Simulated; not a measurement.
The same path of Cl2H2OSn (6 atoms, charge 0, multiplicity 1) was run 3 times with different band settings. Lost on the way: Sn1–H2. Made: H2–O4.

Computed with RKS CAM-B3LYP-D4/def2-SVP.

Relaxed end points:

```xyz
6
Properties=species:S:1:pos:R:3
Sn 0.071 -0.059 0.398
H 0.039 -0.088 2.088
Cl 2.234 0.175 -0.446
O -1.008 1.451 -0.219
H -1.060 1.538 -1.180
Cl -0.784 -2.015 -0.544
```

```xyz
6
Properties=species:S:1:pos:R:3
Sn 0.124 -1.044 0.978
H 0.095 1.519 0.141
Cl 2.130 0.078 0.155
O -0.741 1.098 0.417
H -1.187 0.856 -0.417
Cl -0.928 -1.505 -1.176
```

Common settings: optimiser quadratic models (default); start path through a guess of the saddle point; force threshold 0.05 eV/Å; end points relaxed.

| run | movable images | climbing image | spring | iteration limit |
| --- | --- | --- | --- | --- |
| 1 | 7 | yes | 5.0 eV/Å² | 27 |
| 2 | 7 | yes | 0.1 eV/Å² | 36 |
| 3 | 2 | no | 5.0 eV/Å² | 60 |

**Question.** What does each run give, and how far can it be trusted?

**Answer.** Run 1: converged after 24 iterations, highest image 1.935 eV above the first end. Neighbouring images differ by up to 1.6 eV, so the band resolves the path poorly. A vibrational analysis at the climbing image gives one clearly imaginary mode, 1151i cm⁻¹: a first-order saddle point.
Run 2: converged after 23 iterations, highest image 1.950 eV above the first end. Neighbouring images differ by up to 2.8 eV, so the band resolves the path poorly. The order of the stationary point at the top wasn't checked.
Run 3: converged after 17 iterations, highest image 1.213 eV above the first end. Neighbouring images differ by up to 1.4 eV, so the band resolves the path poorly. No image climbed, so the highest image needn't sit at the top of the path. A band with more images between the same ends climbed to 1.93 eV, so this one has probably stepped over the top. So few images can step over the top or miss a turn of the path.
The orbitals stay closed-shell, which can raise the energy where a bond breaks towards radicals; this wasn't checked here.

Wall time of the runs: CAM-B3LYP-D4/def2-SVP vibrational analysis, 85 s; CAM-B3LYP-D4/def2-SVP relaxation (2 runs, 6 atoms), 54 s to 4 min each; CAM-B3LYP-D4/def2-SVP path search (3 runs, 6 atoms), 1.8 to 9.2 min each. They ran on 2 threads of Intel Xeon Platinum 8259CL (Skylake/Cascade Lake). Launch command: `dft run input.yaml --threads 2 --pin off --max-ram 3072MiB --backend cpu --events-out ev --progress --plain --runs-dir out`. The times give a sense of scale, and aren't a controlled comparison. The hosts were shared with other jobs. The program was a development build.
